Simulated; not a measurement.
A set of 12 reactions (bond dissociation), with CCSD(T)/CBS values in kJ/mol:

```
                                                          reaction     ΔE
                                   `CCBCF` → `[BH]CC`• + `[CH2]F`•  447.2
            `F[Si](Cl)(Cl)[SiH2]Cl` → Cl• + `F[Si]([SiH2])(Cl)Cl`•  452.1
`[F][Ge]([F])([F])[O][SiH3]` → `[O][Ge]([F])([F])[F]`• + `[SiH3]`•  579.0
                              `C[Se][SiH2]F` → H• + `C[Se][SiH]F`•  398.7
        `CC(C)(C)C[Si](F)(F)F` → `C[C](C)C`• + `[CH2][Si](F)(F)F`•  377.5
                            `CN(C)B(Cl)Cl` → `Cl[B]Cl`• + `C[N]C`•  549.7
                `F[SiH]([GaH2])[SeH]` → `[GaH2]`• + `F[SiH][SeH]`•  320.7
                      `[CH3][SbH][SeH]` → `[CH3][SbH]`• + `[SeH]`•  262.6
              `[SiH3][GeH2][SiH2]Cl` → Cl• + `[SiH2][GeH2][SiH3]`•  458.5
                      `CC(C)OCC1CO1` → `[CH2]C1CO1`• + `CC(C)[O]`•  373.0
                            `COB(C)[SiH3]` → `C[B]OC`• + `[SiH3]`•  360.8
                              `C[Se][SiH2]F` → F• + `C[Se][SiH2]`•  635.7
```

Computed with an electronic-structure code on PBE0-D4/def2-TZVP structures; ΔE is electronic, products minus reactants. CCSD(T)/CBS is the MP2 limit (def2-TZVPP, def2-QZVPP) plus CCSD(T) − MP2 in def2-TZVPP, frozen cores. This one scheme is used for every species, atoms too. Functionals use def2-TZVPP. B3LYP here is the variant with VWN-RPA as its local correlation; programs differ in this. No spin–orbit coupling; open shells (•) take unrestricted orbitals. Spin–orbit coupling would lower the free atoms: a little for Cl, F. Elements past krypton have def2 core potentials. For Ga, Ge, Sb, Se outer-core shells are correlated without core-valence functions, so the limit isn't a true one: a few kJ/mol of doubt a bond, and 10 to 20 or more in all where bonds break to atoms. Scalar relativity is left out up to krypton. Each species was taken in one conformer, which may not be the lowest.

**Question.** Give the mean, mean absolute and largest difference (level minus CCSD(T)/CBS, kJ/mol) for: PBE0-D4, ωB97M-V, B2PLYP, r2SCAN, PBE0, B3LYP, HF/def2-TZVPP, MP2/def2-TZVPP, SCS-MP2/def2-TZVPP, CCSD/def2-TZVPP, SCS-MP2/def2-QZVPP, HF/CBS(def2), MP2/CBS(def2), CCSD/CBS(def2). (Best estimate.)

**Answer.** The program gave:
```json
{"level": "PBE0-D4", "mean": "-22.0", "mean absolute": "22.0", "largest": "-39.1"}
{"level": "ωB97M-V", "mean": "-5.0", "mean absolute": "8.1", "largest": "-24.2"}
{"level": "B2PLYP", "mean": "-23.4", "mean absolute": "23.4", "largest": "-34.7"}
{"level": "r2SCAN", "mean": "-34.2", "mean absolute": "34.2", "largest": "-54.4"}
{"level": "PBE0", "mean": "-29.4", "mean absolute": "29.4", "largest": "-45.7"}
{"level": "B3LYP", "mean": "-39.2", "mean absolute": "39.2", "largest": "-64.0"}
{"level": "HF/def2-TZVPP", "mean": "-130.9", "mean absolute": "130.9", "largest": "-167.6"}
{"level": "MP2/def2-TZVPP", "mean": "6.0", "mean absolute": "13.0", "largest": "31.6"}
{"level": "SCS-MP2/def2-TZVPP", "mean": "-1.3", "mean absolute": "7.7", "largest": "-19.0"}
{"level": "CCSD/def2-TZVPP", "mean": "-23.7", "mean absolute": "23.7", "largest": "-37.2"}
{"level": "SCS-MP2/def2-QZVPP", "mean": "7.5", "mean absolute": "9.4", "largest": "22.8"}
{"level": "HF/CBS(def2)", "mean": "-130.8", "mean absolute": "130.8", "largest": "-168.0"}
{"level": "MP2/CBS(def2)", "mean": "20.4", "mean absolute": "21.9", "largest": "41.7"}
{"level": "CCSD/CBS(def2)", "mean": "-9.2", "mean absolute": "9.4", "largest": "-16.0"}
```

The largest T1 diagnostic in the set is 0.017, for `CC(C)[O]`• (customary mark 0.045).

CCSD(T)/CBS is a level of theory with its own doubt, and the functionals carry their triple-zeta basis error, so these figures describe this set and don't rank the functionals.

Wall times of runs on species here (2 to 20 atoms): PBE0-D4/def2-TZVPP single point (30 runs), 0.45 to 12 s each on 2 to 4 threads, plus one NVIDIA H100 GPU for 2 of the runs; B97M-V/def2-TZVPP single point (29 runs), 2 to 26 s each on 2 to 4 threads, plus one NVIDIA H100 GPU for 2 of the runs; MP2/def2-QZVPP single point (25 runs), 4.7 to 48 s each on 2 to 4 threads, plus one NVIDIA H100 GPU for 3 of the runs; PBE0-D4/def2-TZVP relaxation (30 runs), 2 s to 4.6 min each on 2 to 4 threads, plus one NVIDIA H100 GPU for 2 of the runs; PBE0-D4/def2-TZVP vibrational analysis (26 runs), 4.7 s to 4.8 min each on 2 to 4 threads; CCSD(T)/def2-TZVPP single point (30 runs), 1.4 s to 11 min each on 2 to 4 threads, plus one NVIDIA H100 GPU for 3 of the runs. They ran on various AMD EPYC, Arm Neoverse and Intel Xeon processors (where recorded). Some hosts and some GPUs were shared with other jobs. The program was a development build.
